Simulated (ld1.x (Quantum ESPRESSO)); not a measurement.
# Configuration tests for Nd (TM)

neodymium, norm-conserving Troullier–Martins (Kleinman–Bylander form), made with ld1.x (Quantum ESPRESSO) 7.5 (BLYP, scalar-relativistic). Core [Kr] 4d10, reference 4f4 5s2 5p6 5d0 6s2 6p0. Waves: 5s (bound): rc 2.20 bohr; 5p (bound): rc 2.90 bohr; 5d (bound, empty): rc 3.00 bohr; 4f (bound): rc 1.65 bohr. Local part: all-electron potential smoothed inside 2.60 bohr (lloc = -1). Core correction: a·sin(br)/r model core inside 1.15 bohr.

Occupied shells without a wave of their own: 6s. They enter only through the test configuration that unscreens the potential, and ld1.x also counts them in the model core charge.

Energies are relative to the spin-unpolarised reference configuration 4f4 5s2 5p6 5d0 6s2 6p0; without spin polarisation the order of configurations can differ from experiment.

ld1.x takes every shell without a wave as core, so the model core holds the 6s electrons as well and exchange and correlation see them twice. This cancels in the reference configuration, but the file is broken for other ones, and its errors say nothing about a proper core correction.

```
  valence configuration  charge  ΔE all-electron (eV)  error AE − PS (meV)
4f4 5s2 5p6 5d0 6s1 6p0      +1                 5.732                 +542
4f4 5s2 5p6 5d0 6s0 6p0      +2                16.627                +1257
4f3 5s2 5p6 5d0 6s0 6p0      +3                38.915                +2380
4f4 5s2 5p6 5d0 6s0 6p1      +1                 8.790                +1415
4f2 5s2 5p6 5d0 6s0 6p0      +4                78.842                +4427
4f3 5s2 5p6 5d1 6s2 6p0       0                 1.765                  +55
4f3 5s2 5p6 5d1 6s1 6p0      +1                 7.946                 +754
```

Levels in the configuration 4f3 5s2 5p6 5d1 6s2 6p0:

```csv
level,all-electron (eV),pseudo (eV)
4f,-6.667,-6.576
5s,-43.470,-43.781
5p,-24.418,-24.651
5d,-2.749,-2.755
6s,-3.720,-3.145
```

Note: ghost state, extra bound levels that the all-electron valence spectrum of the same l lacks: s at -2801.7 eV. A true bound ghost makes a file unfit for plane-wave use. The potential misses its own reference levels by up to 0.4 eV.

The run behind this needed 2.7 s (wall time) on one thread (processor not recorded).
